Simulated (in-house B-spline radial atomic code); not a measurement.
Ionisation energies along the 31-electron series, configuration [Ar] 3d10 4s2 4p1, as differences of self-consistent energies. NIST's values go from ground level to ground level; the uncertainty of those that are theory runs from under 0.1 % in few-electron ions to several per cent in heavy many-electron ones. Computed with a radial B-spline atomic code at the basis-set limit: non-relativistic Hartree-Fock, average of the configuration, point nuclei.

This level leaves out relativity, spin-orbit splitting included, which matters for heavy ions.

```tsv
ion	configuration after	ionisation energy (eV)	IE/(q+1)² (eV)	-ε less Coulomb ΔSCF (eV)	tabulated value (eV)	tabulated kind	computed minus tabulated (eV)
Hg49+	[Ar] 3d10 4s2	2625.3	1.0501	0.29495	2815	tabulated theory	-190
Tl50+	[Ar] 3d10 4s2	?	?	?	?	tabulated theory	?
Pb51+	[Ar] 3d10 4s2	2820.0	1.0429	0.29682	3036	tabulated theory	-216
Bi52+	[Ar] 3d10 4s2	?	?	?	?	tabulated theory	?
Po53+	[Ar] 3d10 4s2	3021.5	1.0362	0.2986	3268	tabulated theory	-246
At54+	[Ar] 3d10 4s2	3124.8	1.033	0.29946	3388	tabulated theory	-263
```

(1) Fill in the row of Tl50+.

(2) Fill in the row of Bi52+.

Results:

(1) ionisation energy (eV): 2721.8; IE/(q+1)² (eV): 1.0464; -ε less Coulomb ΔSCF (eV): 0.29589; tabulated value (eV): 2925; computed minus tabulated (eV): -203.

(2) ionisation energy (eV): 2919.9; IE/(q+1)² (eV): 1.0395; -ε less Coulomb ΔSCF (eV): 0.29772; tabulated value (eV): 3151; computed minus tabulated (eV): -231.

Cost: 12 timed runs behind this needed 0.03 to 0.07 s of wall time each (median 0.06 s), on one thread (processor not recorded).
